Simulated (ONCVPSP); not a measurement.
Transferability test, ONCV potential for Ga (Z = 31)

gallium, optimised norm-conserving Vanderbilt (ONCV), made with ONCVPSP 4.0.1 (PBE, scalar-relativistic). Core [Ar] 3d10, reference 4s2 4p1. Waves: 4s: rc 1.55 bohr, ncon 4, nbas 8, qcut 3.9 1/bohr, 2 projectors, debl 0.4 Ha; 4p: rc 2.35 bohr, ncon 4, nbas 7, qcut 3.3 1/bohr, 2 projectors, debl 1.8 Ha; d scattering state at 0.12 Ha: rc 1.95 bohr, ncon 4, nbas 8, qcut 5.7 1/bohr, 2 projectors, debl 0.6 Ha. Local part: polynomial inside 1.45 bohr (lpopt 5, dvloc0 0 Ha). Core correction: polynomial model core, fcfact 0.65.

Energies are relative to the spin-unpolarised reference configuration 4s2 4p1; without spin polarisation the order of configurations can differ from experiment.

| valence configuration | charge | ΔE all-electron (eV) | error AE − PS (meV) |
| --- | --- | --- | --- |
| 4s2 4p0 | +1 | 5.688 | -13 |
| 4s1 4p0 | +2 | 26.817 | -179 |
| 4s2 4p0.5 | +0.5 | 2.030 | -2.0 |
| 4s0 4p3 | 0 | 13.372 | -53 |

Levels in the configuration 4s1 4p0:

```
level  all-electron (eV)  pseudo (eV)
   4s            -26.070      -26.361
```

Note: ghosts flagged at negative energy: d at -17.1 eV; GHOST(+) flagged for s at 52.4 eV. A true bound ghost makes a file unfit for plane-wave use.

Timing: the ONCVPSP run behind this took 3.2 s (wall time) on one thread (processor not recorded).
